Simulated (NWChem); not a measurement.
Molecule: C2H9InO; SMILES of its parts COC.[InH3]

```xyz
13

In    -0.0001    -0.9674     0.0014
H     -1.5171    -1.1719    -0.8251
H      1.5029    -1.1754    -0.8492
H      0.0142    -0.9856     1.7444
C      1.1828     2.1281     0.0652
O     -0.0001     1.4160    -0.2143
C     -1.1821     2.1298     0.0652
H      1.2557     2.3777     1.1388
H      2.0291     1.4885    -0.2168
H      1.2203     3.0598    -0.5256
H     -1.2174     3.0625    -0.5240
H     -1.2555     2.3778     1.1392
H     -2.0292     1.4919    -0.2185
```
Atoms are numbered in this order, from 1.

All runs: NWChem. The geometry was optimised at PBE0/def2-SVP. Not confirmed as a minimum by frequencies. def2 effective core potentials on In; no spin-orbit coupling. Level BLYP/def2-SVPD: single points from the atomic guess with DIIS by default; each run changes one setting, and all converged runs end within 0.3 mHa of each other. NWChem's automatic level shift, which a small gap switches on, acted in some of these runs.

Problem. Which setting needs the most SCF iterations, or fails (DIIS on 3 Fock matrices; no DIIS, 40 % damping; DIIS on 20 Fock matrices; core-Hamiltonian guess; defaults; level shift of 0.5 Ha throughout)?

Solution. no DIIS, 40 % damping, with 136 against 7 for the defaults.
| setting | SCF iterations |
|---|---|
| defaults | 7 |
| core-Hamiltonian guess | 22 |
| DIIS on 20 Fock matrices | 7 |
| no DIIS, 40 % damping | 136 |
| level shift of 0.5 Ha throughout | 10 |
| DIIS on 3 Fock matrices | 8 |
